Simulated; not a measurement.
Stepwise reaction of `O=C=NB(Cl)Cl` with hydrogen, as a gas-phase model of exchange steps in deposition or etching. ΔE in kJ/mol; ΔG adds harmonic PBE0-D4 terms to CCSD(T)/CBS, at 1 bar.

Calculated with an electronic-structure code (gas phase, PBE0-D4/def2-TZVP geometries, no zero-point term in ΔE). CCSD(T)/CBS adds triple-zeta CCSD(T) − MP2 to the extrapolated MP2 energy (def2 sets, frozen cores). This one scheme is used for every species. Functionals use def2-TZVPP. B3LYP here is the variant with VWN-RPA as its local correlation; programs differ in this. Each species was taken in one conformer, which may not be the lowest.

| step | reaction | PBE-D4 | B3LYP-D4 | ωB97M-V | CCSD(T)/CBS | ΔG(600 K) |
| --- | --- | --- | --- | --- | --- | --- |
| 1 | `O=C=NB(Cl)Cl` + H₂ → `O=C=NBCl` + HCl | 62.6 | 56.2 | 57.2 | 54.8 | 48.9 |
| 2 | `O=C=NBCl` + H₂ → `BN=C=O` + HCl | 80.5 | 73.9 | 75.1 | 74.0 | 66.3 |

(1) By hand: ΔE of the 2 steps together at CCSD(T)/CBS.

Results:

(1) (54.8) + (74.0) = 128.8 kJ/mol, or 64.4 kJ/mol a step.

In ΔE each step is higher than the one before. All are uphill at CCSD(T)/CBS. ΔG lies between 48.9 and 66.3 kJ/mol a step. PBE-D4 differs from CCSD(T)/CBS by 6.5 to 7.8 kJ/mol a step. Isolated molecules leave out the surface, adducts and barriers. Largest T1 diagnostic: 0.017.

Wall-clock times of runs on species here (2 to 6 atoms): PBE-D4/def2-TZVPP single point (5 runs), 0.1 to 1.6 s each; PBE0-D4/def2-TZVP vibrational analysis (5 runs), 0.15 to 69 s each. They ran on 2 to 4 threads of AMD EPYC 7R13 or Arm Neoverse V2 (where recorded). Some hosts were shared, and the program was a development build.
